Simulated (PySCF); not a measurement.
HCu, singlet, geometry from GFN2-xTB (such geometries of metal compounds can be far from the true shape), with bond 2-1 at 2.2 times its length. The values asked for are those of the closed-shell RHF solution, which at this stretch is unstable towards a lower, spin-broken UHF solution.

Input for PySCF:
```python
from pyscf import gto, scf

mol = gto.M(
    atom='''
Cu   -0.00000000   -0.00000000   -0.04747396
H     0.00000000    0.00000000    3.08580751
''',
    basis='def2-sv(p)',
    verbose=4,
)

mf = scf.RHF(mol)
mf.kernel()
mo_i, mo_e, stable_i, stable_e = mf.stability(internal=True, external=True, return_status=True, nroots=6, tol=1e-6)
print('internally stable:', stable_i, ' externally stable:', stable_e)
if not stable_e:
    umf = mf.to_uhf() if not hasattr(mf, 'xc') else mf.to_uks()
    umf.scf_summary = {}
    umf.kernel(umf.make_rdm1(mo_e, umf.mo_occ))
mf.analyze()
```

Q: What is the computed dipole moment (PySCF with HF/def2-SV(P))?

A: 7.49 D

Q: Estimate the HOMO-LUMO gap that HF/def2-SV(P) returns for this input.

A: 5.80 eV

Q: Predict the HOMO energy from HF/def2-SV(P).

A: -6.58 eV

Q: Estimate the total energy that HF/def2-SV(P) returns for this input.

A: -1639.1368 Eh (RHF). The UHF solution that the input then follows lies lower, at -1639.1904 Eh.
